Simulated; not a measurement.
Charge is removed step by step from the 5p level of the gold ion Au3+, starting from [Xe] 4f14 5d8. Code: a radial shooting solver on a logarithmic mesh with Libxc functionals. Model: scalar-relativistic Kohn-Sham, SCAN, spin-unpolarised, spherical densities, finite nucleus; meta-GGA in the generalised Kohn-Sham scheme; Fermi nuclear charge, rms radius 5.4371 fm. At the starting occupation the eigenvalue is -97.316 eV. Estimate the energy to remove one whole electron from this level, the eigenvalue at the end, and how far E(n) bends from a straight line.

Answer. Delta-SCF 105.72 eV; final eigenvalue -114.46 eV; the deviation from the straight line is -2.141 eV at 0.5 electron removed, the largest on the grid computed. Slater's transition state (half an electron removed) gives 105.77 eV. Integrating minus the eigenvalue over the occupation (Janak's theorem) gives 105.81 eV. In this scalar-relativistic scheme the density is built from large components alone, so the theorem holds only approximately. The mean slope of the eigenvalue, de/dn, is 17.1 eV per electron.

Time and hardware: 11 timed runs behind this needed 0.09 to 0.1 s of wall time each (median 0.1 s), on one thread (processor not recorded).
